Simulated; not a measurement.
Removal energies from the copernicium ion Cn7+, [Rn] 5f14 6d5, by Delta-SCF beside the eigenvalue of the level emptied. Calculated with a radial shooting solver on a logarithmic mesh with Libxc functionals: scalar-relativistic Kohn-Sham, r2SCAN, spin-polarised, spherical densities, finite nucleus; meta-GGA in the generalised Kohn-Sham scheme; Fermi nuclear charge, rms radius of each element as measured or else 0.836 A^(1/3) + 0.57 fm. Open shells are filled with parallel spins first.

| removed from | final configuration | Delta-SCF (eV) | -eigenvalue (eV) |
|---|---|---|---|
| 6d | [Rn] 5f14 6d4 | 104.65 | 97.262 |
| 6p | [Hg] 5f14 6p5 6d5 | 161.65 | 153.30 |
| 5f | [Rn] 5f13 6d5 | 181.62 | 169.36 |
| 6s | [Xe] 4f14 5d10 5f14 6s1 6p6 6d5 | 241.46 | 231.84 |

Timing: 5 timed runs behind this needed 0.32 to 0.36 s of wall time each (median 0.34 s), on one thread (processor not recorded).
